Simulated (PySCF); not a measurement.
Method: PBE-D3(BJ)/def2-TZVP // TPSS-D3(BJ)/def2-SVP (PySCF). Gas-phase values, no solvent. One relaxed conformer stands for a flexible species; it need not be the lowest. 

Reference species: [Zn(N(CH3)2)(Br)] (neutral, multiplicity 1).

```json
{
  "charge on the central atom (Mulliken)": "0.26 e",
  "coordination_number": "2",
  "HOMO–LUMO gap": "3.02 eV"
}
```

Changed species: [Zn(N(CH3)2)2] (0 of 2 N(CH3)2 replaced by Br; the reference has 1 of 2 N(CH3)2 replaced by Br).

### Question
Give the shifts of the charge on the central atom (Mulliken), coordination number and HOMO–LUMO gap.

### Answer
the charge on the central atom (Mulliken) drops by 0.21 e, to 0.05 e; the coordination number stays essentially unchanged; the HOMO–LUMO gap rises by 0.38 eV, to 3.40 eV.
